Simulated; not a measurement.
Reactions of C3H7BO (`BC1(O)CC1`).

Calculated with an electronic-structure code (gas phase, PBE0-D4/def2-TZVP geometries, no zero-point term in ΔE). CCSD(T)/CBS adds triple-zeta CCSD(T) − MP2 to the extrapolated MP2 energy (def2 sets, frozen cores). This one scheme is used for every species. DFT in def2-TZVPP. B3LYP here is the variant with VWN-RPA as its local correlation; programs differ in this. Each species was taken in one conformer, which may not be the lowest.

```json
{"reaction": "`BC1(O)CC1` → `CB(C)C=O`", "B3LYP-D4 (kJ/mol)": "-137", "PBE-D4 (kJ/mol)": "-110", "B2PLYP (kJ/mol)": "-131"}
{"reaction": "`BC1(O)CC1` → `B/C=C/CO`", "B3LYP-D4 (kJ/mol)": "-36", "PBE-D4 (kJ/mol)": "-2", "B2PLYP (kJ/mol)": "-31"}
{"reaction": "`BC1(O)CC1` → `BCC1CO1`", "B3LYP-D4 (kJ/mol)": "32", "PBE-D4 (kJ/mol)": "49", "B2PLYP (kJ/mol)": "33"}
{"reaction": "`BC1(O)CC1` + `C=CCN[SiH3]` → `BNCC=C` + `OC1([SiH3])CC1`", "B3LYP-D4 (kJ/mol)": "-82", "PBE-D4 (kJ/mol)": "-72", "B2PLYP (kJ/mol)": "-79"}
{"reaction": "`BC1(O)CC1` + CH₄ → `BC1(C)CC1` + H₂O", "B3LYP-D4 (kJ/mol)": "-32", "PBE-D4 (kJ/mol)": "-17", "B2PLYP (kJ/mol)": "-32"}
{"reaction": "`BC1(O)CC1` + H₂ → `BC1CC1` + H₂O", "B3LYP-D4 (kJ/mol)": "-101", "PBE-D4 (kJ/mol)": "-81", "B2PLYP (kJ/mol)": "-105"}
{"reaction": "`BC1(O)CC1` + `O[SiH2]F` → `BO[SiH2]F` + `OC1CC1`", "B3LYP-D4 (kJ/mol)": "-112", "PBE-D4 (kJ/mol)": "-85", "B2PLYP (kJ/mol)": "-111"}
{"reaction": "`BC1(O)CC1` + `[SiH3]N[SiH2]Cl` → `BN([SiH3])[SiH2]Cl` + `OC1CC1`", "B3LYP-D4 (kJ/mol)": "-97", "PBE-D4 (kJ/mol)": "-77", "B2PLYP (kJ/mol)": "-94"}
{"reaction": "`BC1(O)CC1` → `BCC(C)=O`", "B3LYP-D4 (kJ/mol)": "-102", "PBE-D4 (kJ/mol)": "-73", "B2PLYP (kJ/mol)": "-98"}
{"reaction": "`BC1(O)CC1` + `Cl[SiH]1N[SiH2]1` → `BN1[SiH2][SiH]1Cl` + `OC1CC1`", "B3LYP-D4 (kJ/mol)": "-97", "PBE-D4 (kJ/mol)": "-74", "B2PLYP (kJ/mol)": "-94"}
```

(1) Give the CCSD(T)/CBS values in the same order. (An estimate is asked.)

Largest T1 diagnostic: 0.014, for `CB(C)C=O`.

## Answers

(1) The calculation gave: -118, -23, 39, -76, -41, -105, -103, -92, -87, -86 kJ/mol.

Wall times of runs on species here (2 to 14 atoms): PBE-D4/def2-TZVPP single point (20 runs), 0.1 to 8.5 s each; PBE0-D4/def2-TZVPP single point (20 runs), 0.05 to 8 s each; B3LYP-D4/def2-TZVPP single point (20 runs), 0.1 to 12 s each; PBE0-D4/def2-TZVP relaxation (20 runs), 0.15 s to 3.5 min each; CCSD(T)/def2-TZVPP single point (20 runs), 0.1 s to 5.4 min each; PBE0-D4/def2-TZVP vibrational analysis (16 runs), 0.15 s to 4.7 min each. They ran on 2 to 4 threads of various Arm Neoverse and Intel Xeon processors (where recorded). Some hosts were shared, so the times are rough. The program was a development build.
